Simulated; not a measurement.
AlB$_{2}$H$_{5}$O, SMILES `[BH2][AlH][BH]O`. Total charge 0; spin multiplicity 1.

Z-matrix (Å, degrees):
```
B
Al 1 2.113
H 1 1.201 2 122.9
H 1 1.202 2 123.0 3 178.5
B 2 2.153 1 122.9 3 -91.7
H 2 1.602 1 118.1 3 90.7
O 5 1.357 2 119.3 1 87.2
H 5 1.212 2 123.3 1 -92.5
H 7 0.962 5 113.8 2 179.7
```

List the harmonic frequencies (cm⁻¹, unscaled) at PBE0-D4/def2-TZVP. (Best estimate.)

The calculation gave: 62, 114, 161, 260, 343, 437, 472, 553, 577, 631, 850, 877, 984, 1144, 1183, 1324, 1859, 2481, 2548, 2619, 3832.

Is this a minimum?

Yes, all 21 modes are real.

Give the ideal-gas thermochemistry at 298.15 K and 1 bar (rigid rotor, harmonic oscillator; point group C1, symmetry number 1).

Zero-point energy 139.4 kJ/mol; H(298) − E = 160.4 kJ/mol; entropy 339.2 J/(mol·K), of which translation 161.8, rotation 108.1, vibration 69.3; G(298) − E = 59.3 kJ/mol. Modes under 100 cm⁻¹ are hindered rotations or soft bends, so the harmonic entropy is rough.

And at 400, 500, 600, 800 and 1000 K?


```json
{"T (K)": "400", "H − E (kJ/mol)": "172.0", "S (J/mol/K)": "372.4", "G − E (kJ/mol)": "23.0"}
{"T (K)": "500", "H − E (kJ/mol)": "184.8", "S (J/mol/K)": "401.0", "G − E (kJ/mol)": "-15.7"}
{"T (K)": "600", "H − E (kJ/mol)": "198.8", "S (J/mol/K)": "426.4", "G − E (kJ/mol)": "-57.1"}
{"T (K)": "800", "H − E (kJ/mol)": "229.2", "S (J/mol/K)": "470.1", "G − E (kJ/mol)": "-146.9"}
{"T (K)": "1000", "H − E (kJ/mol)": "262.2", "S (J/mol/K)": "506.9", "G − E (kJ/mol)": "-244.6"}
```

Wall times of runs on this molecule (9 atoms): PBE0-D4/def2-TZVP relaxation, 29 s; PBE0-D4/def2-TZVP vibrational analysis, 2 min. They ran on 2 threads of Intel Xeon Platinum 8488C. The hosts were shared, so the times are rough. The program was a development build.
